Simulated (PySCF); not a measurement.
Several structures and their simulated spectra, in scrambled order.

A. SMILES [C@@H]1(C#N)C[C@H]2CC[C@@H]1C2=O
B. SMILES C=CCn1cpc(Cl)c1
C. `CN[Si@H]1C=C[Si@H](N)C=C1`

Spectrum 1. ¹H NMR (400 MHz, computed): δ 7.38 (m, 2H), 7.33 (m, 2H), 5.27 (m, 1H), 5.01 (m, 1H), 2.86 (s, 3H), 0.17 (br s, 2H), -0.09 (br s, 1H). ¹³C{¹H} NMR (computed): δ 156.0 (CH), 154.2 (CH), 31.8 (CH3).

Spectrum 2. ¹H NMR (400 MHz, computed): δ 7.74 (m, 1H), 7.28 (m, 1H), 6.22 (m, 1H), 5.64 (m, 1H), 5.46 (m, 1H), 4.54 (d, 2H). ¹³C{¹H} NMR (computed): δ 156.8 (CH), 153.9 (C), 145.2 (CH), 133.6 (CH), 124.5 (CH2), 61.1 (CH2).

Spectrum 3. ¹H NMR (400 MHz, computed): δ 2.35 (m, 1H), 2.19 (m, 1H), 2.03 (m, 1H), 2.01 (m, 1H), 1.87 (m, 1H), 1.86 (m, 1H), 1.74 (m, 1H), 1.49 (m, 1H), 1.41 (m, 1H). ¹³C{¹H} NMR (computed): δ 213.1 (C), 126.2 (C), 45.0 (CH), 39.6 (CH), 33.7 (CH2), 26.4 (CH), 25.8 (CH2), 25.6 (CH2).

Theory: GFN2-xTB structure, shieldings: GIAO PBE0/pcSseg-1, in PySCF (averaged over atoms made equivalent by symmetry, fast rotation or ring inversion, non-relativistic, no solvent, a single conformation).

Shifts are taken against calculated references (same method and geometry level): ¹H, ¹³C vs TMS. Splittings of carbon signals by F and P are missing where no couplings were computed. Where no couplings were computed, multiplicities follow the n + 1 count of equivalent neighbours, and m marks all less simple cases (inequivalent or close neighbours, rings, F or P nearby). Shifts are as computed. Against solution values, carbons near 30 ppm lie about +3 ppm off and those near 130 ppm about +5 ppm; carbons on Cl a further +6 ppm. Of 1211 compounds with measured shifts, 218 miss one by over three times the rms of a fit or turn the order of signals round; such compounds aren't used in these exercises. Carbons bonded to Cl come out too deshielded. OH and NH positions are gas-phase values without hydrogen bonding to other molecules.

**Question.** Which spectrum belongs to which compound?

**Answer.** 1–C, 2–B, 3–A.

- Spectrum 1 (C): 3 ¹³C signals; δC 156.0 is an alkene CH; δC 154.2 is an alkene CH.
- Spectrum 2 (B): 6 ¹³C signals; δC 156.8 is an aromatic CH next to a ring nitrogen; δC 145.2 is an alkene CH.
- Spectrum 3 (A): 8 ¹³C signals; δC 213.1 is a ketone carbonyl carbon; δC 126.2 is a nitrile carbon.

Cost: 3 timed runs behind this (PBE0/pcSseg-1 NMR shielding; inputs of 16 to 21 atoms) took 36 s to 2.2 min of wall time each, on one thread (processor not recorded).
